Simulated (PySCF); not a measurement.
DMI[e], C5H10N2O.
Atom-mapped SMILES: `[CH3:1][N:2]1[CH2:3][CH2:4][N:5]([CH3:6])[C:7]1=[O:8]` (hydrogens: H9, H10, H11 on C1; H12, H13 on C3; H14, H15 on C4; H16, H17, H18 on C6)

Method: TDDFT CAM-B3LYP/def2-SVPD, vertical, gas phase, core orbitals frozen in the response (PySCF). One conformer (not necessarily the lowest) at the PBE0-D3(BJ)/def2-SVP geometry, without solvent, vibrations or thermal averaging.

Problem. What does the calculation give for the low-lying excited states?

Solution. 

```tsv
state	E (eV)	E (hartree)	f	|μ| (D)	symmetry	main configurations (H = HOMO, L = LUMO)
S1	6.16	0.2263	0.0003	0.11	–	H→L (90%)
S2	6.62	0.2434	0.097	1.96	B	H→L+1 (56%), H-1→L (33%)
S3	6.96	0.2558	0.0028	0.33	A	H-2→L+3 (32%), H-2→L+6 (28%), H-2→L+5 (8%)
S4	7.05	0.2590	0.153	2.40	B	H→L+3 (64%), H-1→L (19%)
S5	7.09	0.2605	0.0005	0.13	–	H→L+2 (88%)
S6	7.28	0.2675	0.0078	0.53	B	H→L+1 (35%), H-1→L (32%), H→L+3 (13%)
S7	7.60	0.2793	0.0044	0.39	A	H-1→L+1 (50%), H→L+4 (45%)
S8	7.65	0.2811	0.012	0.64	B	H-2→L (64%), H-2→L+2 (16%)
S9	7.77	0.2854	0.0085	0.54	B	H-1→L+2 (63%), H→L+5 (22%)
S10	7.89	0.2901	0.175	2.42	A	H-1→L+3 (38%), H→L+4 (16%), H-1→L+6 (12%)
```

Triplets, Tamm–Dancoff:

| state | E (eV) | λ (nm) | main configurations (H = HOMO, L = LUMO) |
| --- | --- | --- | --- |
| T1 | 6.03 | 205.5 | H→L (88%) |
| T2 | 6.16 | 201.3 | H→L+3 (38%), H→L+6 (26%), H→L+1 (22%) |
| T3 | 6.20 | 200.1 | H-1→L+3 (39%), H-1→L+6 (30%), H-1→L+5 (10%) |
| T4 | 6.59 | 188.0 | H-1→L (44%), H→L+1 (31%), H→L+3 (9%) |

The lowest singlet lies at 6.16 eV (201 nm, ultraviolet) and is dark (f under 0.0005); its leading configuration is HOMO→LUMO (90%). The most intense listed level is S10 at 7.89 eV (157 nm, f = 0.175), 1.74 eV above S1. It is the last of those listed, so stronger ones may follow. Löwdin shares by element: HOMO nitrogen 60%, carbon 10% or more (atoms not listed hold the other 30%); LUMO carbon 47% or more (atoms not listed hold the other 53%). Of the 10 states listed, 4 reach f = 0.01 and 2 stay under 0.0005. The listed states span 1.74 eV, and the widest gap between neighbours is 0.46 eV (S1 to S2). Weighted by f, the mean energy of these states is 7.32 eV. All these states lie below the vertical ionisation energy of 8.57 eV (ΔSCF). Symmetry labels in C2 follow from the direction of the transition dipole and are given only for states with f of 0.002 or more. Only the lowest 10 singlets were computed, as vertical energies without vibronic structure.

Time and hardware: the TDDFT CAM-B3LYP/def2-SVPD run behind this (18 atoms in its input) took 3.1 min on one thread (processor not recorded).
